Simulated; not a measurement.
Method: CAM-B3LYP-D3(BJ)/def2-SVP // B3LYP-D3(BJ)/def2-SVP. Gas-phase values, no solvent. One relaxed conformer stands for a flexible species; it need not be the lowest.  In the def2 sets, heavy atoms carry core potentials.

Reference species: adamantane-like cage (HSn)3(but-3-enylSn)O6 (neutral, multiplicity 1).

The HOMO–LUMO gap comes out as 8.17 eV and the LUMO comes out as -0.72 eV. The HOMO is -8.89 eV.

Changed species: adamantane-like cage (HSn)3(phenylSn)O6 (Y = phenyl; the reference has Y = but-3-enyl).

What does the change do to the HOMO–LUMO gap, LUMO and HOMO?

the HOMO–LUMO gap stays essentially unchanged; the LUMO hardly moves; the HOMO goes up by 0.02 eV, to -8.87 eV.
